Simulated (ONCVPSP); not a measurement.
nobelium, ONCV: configuration errors across variants

No, optimised norm-conserving Vanderbilt (ONCV), made with ONCVPSP 4.0.1 (PBE, scalar-relativistic). Core [Xe] 4f14 5d10, reference 5f14 6s2 6p6 7s1.75 7p0.25. Waves: 6s+7s: rc 2.25 bohr, ncon 3, nbas 7, qcut 4.5 1/bohr, 3 projectors, debl 3 Ha; 6p+7p: rc 2.15 bohr, ncon 5, nbas 8, qcut 7.2 1/bohr, 2 projectors; d scattering state at 0.34 Ha: rc 2.00 bohr, ncon 4, nbas 8, qcut 4.5 1/bohr, 2 projectors, debl 2.1 Ha; 5f: rc 1.20 bohr, ncon 4, nbas 8, qcut 16.5 1/bohr, 2 projectors, debl 3.3 Ha. Local part: polynomial inside 0.90 bohr (lpopt 5, dvloc0 4 Ha). Core correction: Teter function fitted to the true core (icmod 2), fcfact 0.6.

In the d channel the program set the typed energies aside and used 0.050, 2.150 Ha.

All-electron excitation energies from the reference (eV): (1) 5f14 6s2 6p6 7s2 7p0 -0.844; (2) 5f14 6s2 6p6 7s1 7p0 6.040; (3) 5f14 6s1 6p6 7s2 7p0 69.185.

4 further variants failed, have other tests or another functional or relativity, and are left out.

A true bound ghost makes a file unfit for plane-wave use even where its test errors are small: the radial tests pick states by their node count and pass the ghost by.

Errors AE − PS in meV (a dash: test not solved or not reliable):

| change | (1) | (2) | (3) | bound ghosts | GHOST(+) flags above zero |
| --- | --- | --- | --- | --- | --- |
| base | +0.7 | -4.2 | -294 | s, p | d |
| core correction Teter function, fcfact 2, rcfact 1.5 | +0.7 | -4.2 | -291 | s, p | d |
| core correction Teter function fitted to the true core (icmod 2), fcfact 0.14 | +0.7 | -4.2 | -291 | s, p | d |
| f: nproj 0; local potential the f channel | +0.7 | -4.2 | -297 | s, p | d |

Q: Give the same row for: s: qcut 4.3.

A: +0.7, -4.2, -299; bound ghosts: s, p; GHOST(+) flags above zero: d.

Run times: 5 timed runs behind this took 7.3 to 8.1 s of wall time each (median 7.8 s), on one thread (processor not recorded).
